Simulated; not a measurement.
Sg VI, configuration [Rn] 5f14 6d1.

Calculated with a radial shooting solver on a logarithmic mesh with Libxc functionals: scalar-relativistic Kohn-Sham, BLYP, spin-polarised, spherical densities, finite nucleus; open shells are filled with parallel spins first (spin-orbit coupling, left out, can overturn this in heavy ions); Fermi nuclear charge, rms radius 5.97 fm (estimated from 0.836 A^(1/3) + 0.57 fm).

Energy parts (Ry):
total: -80902.1426
kinetic: 102495.2218
electron-nucleus: -211101.7039
Hartree: 28932.2115
exchange-correlation: -1227.8720

Orbitals (lengths in bohr, moments of r in powers of bohr; r(90%) holds 90 % of the orbital's charge):
orbital	occ.	eigenvalue (Ry)	r(90%)	<r^4>
1s up	1	-12183.71	0.0205	8.797e-08
1s down	1	-12183.71	0.0205	8.797e-08
2s up	1	-2418.296	0.0718	0.00001112
2s down	1	-2418.294	0.0718	0.00001112
2p up	3	-1885.997	0.0734	0.00001216
2p down	3	-1885.994	0.0734	0.00001216
3s up	1	-640.4388	0.174	0.0003926
3s down	1	-640.4381	0.174	0.0003926
3p up	3	-497.1035	0.189	0.0005378
3p down	3	-497.1028	0.189	0.0005378
3d up	5	-399.4802	0.179	0.0004270
3d down	5	-399.4788	0.179	0.0004270
4s up	1	-179.5535	0.362	0.007440
4s down	1	-179.5517	0.362	0.007440
4p up	3	-133.0453	0.403	0.01138
4p down	3	-133.0437	0.403	0.01138
4d up	5	-95.84642	0.425	0.01387
4d down	5	-95.84449	0.425	0.01387
4f up	7	-59.72416	0.421	0.01323
4f down	7	-59.72236	0.421	0.01322
5s up	1	-46.56696	0.712	0.1137
5s down	1	-46.56253	0.712	0.1137
5p up	3	-31.35844	0.821	0.2005
5p down	3	-31.35464	0.821	0.2005
5d up	5	-18.21592	0.957	0.3654
5d down	5	-18.21211	0.956	0.3649
5f up	7	-6.18427	1.32	1.331
5f down	7	-6.17268	1.31	1.312
6s up	1	-10.65371	1.52	2.338
6s down	1	-10.63030	1.51	2.319
6p up	3	-6.88843	1.90	5.694
6p down	3	-6.84428	1.90	5.649
6d up	1	-3.85204	2.63	20.40
6d down	0	-3.79511	2.65	20.84
7s up	0	-3.68875	3.26	49.70
7s down	0	-3.64685	3.28	51.13
7p up	0	-2.75094	4.00	112.7
7p down	0	-2.73205	4.01	114.9

The highest occupied level is 6d up at -52.410 eV. Spin moment in Bohr magnetons: 1.

The run behind this took 0.55 s (wall time) on one thread (processor not recorded).
